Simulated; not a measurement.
Species: Xe. Configuration: [Xe]. Calculated with a radial shooting solver on a logarithmic mesh with Libxc functionals: Dirac Kohn-Sham, PBE, spin-unpolarised, spherical densities, finite nucleus; Fermi nuclear charge, rms radius 4.7859 fm.

X-ray form factor f0, the Fourier transform of the density (f0(0) = 54):

| sin(theta)/lambda (1/angstrom) | f0 (electrons) |
|---|---|
| 0.05 | 52.921 |
| 0.1 | 50.142 |
| 0.15 | 46.622 |
| 0.2 | 43.126 |
| 0.25 | 39.995 |
| 0.3 | 37.264 |
| 0.4 | 32.665 |
| 0.5 | 28.782 |
| 0.6 | 25.478 |
| 0.8 | 20.631 |
| 1 | 17.590 |
| 1.25 | 14.876 |
| 1.5 | 12.484 |
| 2 | 8.561 |

Run time: the run behind this needed 0.08 s (wall time) on one thread (processor not recorded).
